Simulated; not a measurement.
Cm57+, 39 electrons, occupied as [Kr] 4d3 (the NIST ground configuration). Method: non-relativistic Kohn-Sham, LB94 model potential, spin-polarised, spherical densities, point nucleus; open shells are filled with parallel spins first (spin-orbit coupling, left out, can overturn this in heavy ions); relativity is left out, which matters for an element this heavy; computed with a radial shooting solver on a logarithmic mesh with Libxc functionals.

Normalised radial functions P(r) = r R(r), r in bohr:

r,4d up
0.001637,0.0001
0.002403,0.0005
0.003528,0.0014
0.005138,0.0041
0.007543,0.0120
0.01107,0.0341
0.01613,0.0897
0.02368,0.2236
0.03477,0.4985
0.05104,0.9384
0.07434,1.3389
0.1091,1.1350
0.1602,-0.2137
0.2334,-1.8297
0.3426,-1.9071
0.503,-0.6941
0.7385,-0.0691
1.076,-0.0012
1.579,0.0000

4d up: eigenvalue -3529.4 eV, 1 radial node at r = 0.153 bohr, <r> = 0.293 bohr, 90 % of the charge inside 0.425 bohr.

Cost: the calculation behind this took 0.19 s (wall time) on one thread (processor not recorded).
